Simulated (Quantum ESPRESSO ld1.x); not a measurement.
The run below uses ld1.x (Quantum ESPRESSO 7.5).

```
 &input
    atom='Es',
    iswitch=1,
    rel=2,
    dft='PBE',
    config='[Rn] 5f11 7s1.5 7p0.5',
    rel_dist='energy',
    verbosity='high',
    lsmall=.true.,
    prefix='ld1',
    max_out_wfc=37,
    file_charge='ld1.rho',
 /
```

It prints:

```
     Program LD1 v.7.5 starts

 classical turning point too close to mesh           7           1           1
 classical turning point too close to mesh           7           1          -2
     --------------------------- All-electron run ----------------------------

     dirac relativistic calculation

     atomic number is 99.00
     dft =PBE   lsd =0 sic =0 latt =0  beta=0.20 tr2=1.0E-14
     Exchange-correlation= PBE
                           (   1   4   3   4   0   0   0)
     mesh =2151 r(mesh) =  99.97100 a.u. xmin = -8.00 dx = 0.00800
     1 Ry =  13.60569312 eV, c = 137.03599908

     n l j   nl                  e(Ry)          e(Ha)          e(eV)
     Spin orbit split results
     1 0 0.5 1S 1( 2.00)  -10214.273837310   -5107.136918655-138972.2753047
     2 0 0.5 2S 1( 2.00)   -1962.637453710    -981.318726855 -26703.0429069
     2 1 0.5 2P 1( 2.00)   -1895.690603056    -947.845301528 -25792.1846013
     2 1 1.5 2P 1( 4.00)   -1487.205093512    -743.602546756 -20234.4561133
     3 0 0.5 3S 1( 2.00)    -506.628932212    -253.314466106  -6893.0377789
     3 1 0.5 3P 1( 2.00)    -476.419634011    -238.209817005  -6482.0193381
     3 1 1.5 3P 1( 4.00)    -380.476776450    -190.238388225  -5176.6502608
     4 0 0.5 4S 1( 2.00)    -134.363665794     -67.181832897  -1828.1108037
     4 1 0.5 4P 1( 2.00)    -120.506302197     -60.253151098  -1639.5717671
     4 1 1.5 4P 1( 4.00)     -94.580831687     -47.290415843  -1286.8377712
     3 2 1.5 3D 1( 4.00)    -334.521171861    -167.260585931  -4551.3924075
     3 2 2.5 3D 1( 6.00)    -315.980320285    -157.990160142  -4299.1312707
     5 0 0.5 5S 1( 2.00)     -30.703059102     -15.351529551   -417.7364001
     5 1 0.5 5P 1( 2.00)     -25.048105626     -12.524052813   -340.7968385
     5 1 1.5 5P 1( 4.00)     -18.401673239      -9.200836619   -250.3675190
     4 2 1.5 4D 1( 4.00)     -73.131434113     -36.565717057   -995.0038502
     4 2 2.5 4D 1( 6.00)     -68.512284416     -34.256142208   -932.1571169
     6 0 0.5 6S 1( 2.00)      -4.293190063      -2.146595032    -58.4118265
     5 2 1.5 5D 1( 4.00)     -10.235728721      -5.117864361   -139.2641839
     5 2 2.5 5D 1( 6.00)      -9.252665310      -4.626332655   -125.8889248
     4 3 2.5 4F 1( 6.00)     -40.250550428     -20.125275214   -547.6366372
     4 3 3.5 4F 1( 8.00)     -38.976023949     -19.488011974   -530.2958210
     6 1 0.5 6P 1( 2.00)      -2.633622724      -1.316811362    -35.8322626
     6 1 1.5 6P 1( 4.00)      -1.624435556      -0.812217778    -22.1015717
     5 3 2.5 5F 1( 6.00)      -0.435306130      -0.217653065     -5.9226416
     5 3 3.5 5F 1( 5.00)      -0.304967107      -0.152483553     -4.1492889
     7 0 0.5 7S 1( 1.50)      -0.325568856      -0.162784428     -4.4295899
     7 1 0.5 7P 1( 0.50)      -0.118996667      -0.059498334     -1.6190321
     7 1 1.5 7P 1( 0.00)      -0.074723009      -0.037361505     -1.0166583
     Averaged results
     1 0     1S 1( 2.00)  -10214.273837310   -5107.136918655-138972.2753047
     2 0     2S 1( 2.00)   -1962.637453710    -981.318726855 -26703.0429069
     2 1     2P 1( 6.00)   -1623.366930027    -811.683465013 -22087.0322760
     3 0     3S 1( 2.00)    -506.628932212    -253.314466106  -6893.0377789
     3 1     3P 1( 6.00)    -412.457728970    -206.228864485  -5611.7732866
     4 0     4S 1( 2.00)    -134.363665794     -67.181832897  -1828.1108037
     4 1     4P 1( 6.00)    -103.222655190     -51.611327595  -1404.4157699
     3 2     3D 1(10.00)    -323.396660915    -161.698330458  -4400.0357254
     5 0     5S 1( 2.00)     -30.703059102     -15.351529551   -417.7364001
     5 1     5P 1( 6.00)     -20.617150701     -10.308575351   -280.5106255
     4 2     4D 1(10.00)     -70.359944295     -35.179972148   -957.2958102
     6 0     6S 1( 2.00)      -4.293190063      -2.146595032    -58.4118265
     5 2     5D 1(10.00)      -9.645890674      -4.822945337   -131.2390284
     4 3     4F 1(14.00)     -39.522249583     -19.761124791   -537.7275994
     6 1     6P 1( 6.00)      -1.960831279      -0.980415639    -26.6784686
     5 3     5F 1(11.00)      -0.360826688      -0.180413344     -4.9092972
     7 0     7S 1( 1.50)      -0.325568856      -0.162784428     -4.4295899
     7 1     7P 1( 0.50)      -0.089480895      -0.044740448     -1.2174496

     final scf error:  6.7E-16 reached in  34 iterations

     Etot =  -68014.179610 Ry,  -34007.089805 Ha, -925380.055789 eV

     Ekin =   87539.556740 Ry,   43769.778370 Ha, 1191036.345131 eV
     Encl = -179539.349684 Ry,  -89769.674842 Ha,-2442757.295305 eV
     Eh   =   25086.886992 Ry,   12543.443496 Ha,  341324.485821 eV
     Exc  =   -1101.273658 Ry,    -550.636829 Ha,  -14983.591436 eV

     normalization and overlap integrals

     s(1S/1S) =  1.000000  <r> =   0.0122  <r2> =    0.0002  r(max) =   0.0070
     LC norm =  0.84771156 + SC norm =  0.15228844 =  1.00000000
     s(1S/2S) = -0.000000
     s(1S/3S) = -0.000000
     s(1S/4S) = -0.000000
     s(1S/5S) = -0.000000
     s(1S/6S) = -0.000000
     s(1S/7S) = -0.000000
     s(2S/2S) =  1.000000  <r> =   0.0502  <r2> =    0.0031  r(max) =   0.0430
     LC norm =  0.96357741 + SC norm =  0.03642259 =  1.00000000
     s(2S/3S) = -0.000000
     s(2S/4S) = -0.000000
     s(2S/5S) =  0.000000
     s(2S/6S) = -0.000000
     s(2S/7S) = -0.000000
     s(2P/2P) =  1.000000  <r> =   0.0402  <r2> =    0.0021  r(max) =   0.0307
     LC norm =  0.96346403 + SC norm =  0.03653597 =  1.00000000
     s(2P/3P) =  0.000000
     s(2P/4P) =  0.000000
     s(2P/5P) =  0.000000
     s(2P/6P) =  0.000000
     s(2P/7P) =  0.000000
     s(2P/2P) =  1.000000  <r> =   0.0515  <r2> =    0.0032  r(max) =   0.0400
     LC norm =  0.97015839 + SC norm =  0.02984161 =  1.00000000
     s(2P/3P) =  0.000000
     s(2P/4P) =  0.000000
     s(2P/5P) =  0.000000
     s(2P/6P) =  0.000000
     s(2P/7P) =  0.000000
     s(3S/3S) =  1.000000  <r> =   0.1313  <r2> =    0.0199  r(max) =   0.1226
     LC norm =  0.98737637 + SC norm =  0.01262363 =  1.00000000
     s(3S/4S) =  0.000000
     s(3S/5S) =  0.000000
     s(3S/6S) =  0.000000
     s(3S/7S) =  0.000000
     s(3P/3P) =  1.000000  <r> =   0.1228  <r2> =    0.0178  r(max) =   0.1131
     LC norm =  0.98742802 + SC norm =  0.01257198 =  1.00000000
     s(3P/4P) =  0.000000
     s(3P/5P) =  0.000000
     s(3P/6P) =  0.000000
     s(3P/7P) =  0.000000
     s(3P/3P) =  1.000000  <r> =   0.1430  <r2> =    0.0238  r(max) =   0.1317
     LC norm =  0.98940748 + SC norm =  0.01059252 =  1.00000000
     s(3P/4P) =  0.000000
     s(3P/5P) =  0.000000
     s(3P/6P) =  0.000000
     s(3P/7P) =  0.000000
     s(4S/4S) =  1.000000  <r> =   0.2835  <r2> =    0.0909  r(max) =   0.2706
     LC norm =  0.99528830 + SC norm =  0.00471170 =  1.00000000
     s(4S/5S) =  0.000000
     s(4S/6S) =  0.000000
     s(4S/7S) =  0.000000
     s(4P/4P) =  1.000000  <r> =   0.2808  <r2> =    0.0899  r(max) =   0.2663
     LC norm =  0.99539755 + SC norm =  0.00460245 =  1.00000000
     s(4P/5P) =  0.000000
     s(4P/6P) =  0.000000
     s(4P/7P) =  0.000000
     s(4P/4P) =  1.000000  <r> =   0.3193  <r2> =    0.1158  r(max) =   0.3027
     LC norm =  0.99615745 + SC norm =  0.00384255 =  1.00000000
     s(4P/5P) =  0.000000
     s(4P/6P) =  0.000000
     s(4P/7P) =  0.000000
     s(3D/3D) =  1.000000  <r> =   0.1227  <r2> =    0.0177  r(max) =   0.1020
     LC norm =  0.98951082 + SC norm =  0.01048918 =  1.00000000
     s(3D/4D) =  0.000000
     s(3D/5D) =  0.000000
     s(3D/3D) =  1.000000  <r> =   0.1285  <r2> =    0.0193  r(max) =   0.1061
     LC norm =  0.98997879 + SC norm =  0.01002121 =  1.00000000
     s(3D/4D) =  0.000000
     s(3D/5D) =  0.000000
     s(5S/5S) =  1.000000  <r> =   0.5780  <r2> =    0.3737  r(max) =   0.5559
     LC norm =  0.99837788 + SC norm =  0.00162212 =  1.00000000
     s(5S/6S) =  0.000000
     s(5S/7S) =  0.000000
     s(5P/5P) =  1.000000  <r> =   0.5964  <r2> =    0.3997  r(max) =   0.5649
     LC norm =  0.99848419 + SC norm =  0.00151581 =  1.00000000
     s(5P/6P) =  0.000000
     s(5P/7P) =  0.000000
     s(5P/5P) =  1.000000  <r> =   0.6776  <r2> =    0.5156  r(max) =   0.6420
     LC norm =  0.99876926 + SC norm =  0.00123074 =  1.00000000
     s(5P/6P) =  0.000000
     s(5P/7P) =  0.000000
     s(4D/4D) =  1.000000  <r> =   0.3133  <r2> =    0.1130  r(max) =   0.2908
     LC norm =  0.99637470 + SC norm =  0.00362530 =  1.00000000
     s(4D/5D) =  0.000000
     s(4D/4D) =  1.000000  <r> =   0.3243  <r2> =    0.1209  r(max) =   0.3003
     LC norm =  0.99654979 + SC norm =  0.00345021 =  1.00000000
     s(4D/5D) = -0.000000
     s(6S/6S) =  1.000000  <r> =   1.2794  <r2> =    1.8318  r(max) =   1.1605
     LC norm =  0.99961120 + SC norm =  0.00038880 =  1.00000000
     s(6S/7S) =  0.000000
     s(5D/5D) =  1.000000  <r> =   0.7430  <r2> =    0.6272  r(max) =   0.6790
     LC norm =  0.99898578 + SC norm =  0.00101422 =  1.00000000
     s(5D/5D) =  1.000000  <r> =   0.7709  <r2> =    0.6753  r(max) =   0.7011
     LC norm =  0.99904852 + SC norm =  0.00095148 =  1.00000000
     s(4F/4F) =  1.000000  <r> =   0.3076  <r2> =    0.1101  r(max) =   0.2518
     LC norm =  0.99689276 + SC norm =  0.00310724 =  1.00000000
     s(4F/5F) =  0.000000
     s(4F/4F) =  1.000000  <r> =   0.3129  <r2> =    0.1137  r(max) =   0.2559
     LC norm =  0.99696506 + SC norm =  0.00303494 =  1.00000000
     s(4F/5F) = -0.000000
     s(6P/6P) =  1.000000  <r> =   1.4316  <r2> =    2.3122  r(max) =   1.2673
     LC norm =  0.99969261 + SC norm =  0.00030739 =  1.00000000
     s(6P/7P) =  0.000000
     s(6P/6P) =  1.000000  <r> =   1.7185  <r2> =    3.3473  r(max) =   1.4872
     LC norm =  0.99978953 + SC norm =  0.00021047 =  1.00000000
     s(6P/7P) = -0.000000
     s(5F/5F) =  1.000000  <r> =   1.1413  <r2> =    1.6355  r(max) =   0.8427
     LC norm =  0.99951226 + SC norm =  0.00048774 =  1.00000000
     s(5F/5F) =  1.000000  <r> =   1.1934  <r2> =    1.8184  r(max) =   0.8563
     LC norm =  0.99954193 + SC norm =  0.00045807 =  1.00000000
     s(7S/7S) =  1.000000  <r> =   3.8477  <r2> =   16.8718  r(max) =   3.2055
     LC norm =  0.99996274 + SC norm =  0.00003726 =  1.00000000
     s(7P/7P) =  1.000000  <r> =   5.3470  <r2> =   33.1972  r(max) =   4.3098
     LC norm =  0.99998259 + SC norm =  0.00001741 =  1.00000000
     s(7P/7P) =  1.000000  <r> =   6.5724  <r2> =   50.1082  r(max) =   5.2639
     LC norm =  0.99998852 + SC norm =  0.00001148 =  1.00000000

     LC charge = 98.09469012 + SC charge =  0.90530988 = 99.00000000

     ------------------------ End of All-electron run ------------------------
```

Run on one thread of a shared host, so times are rough (Intel(R) Xeon(R) Processor @ 2.60GHz): 0.91 s of CPU time, 0.96 s wall, 34 iterations on 2151 mesh points.
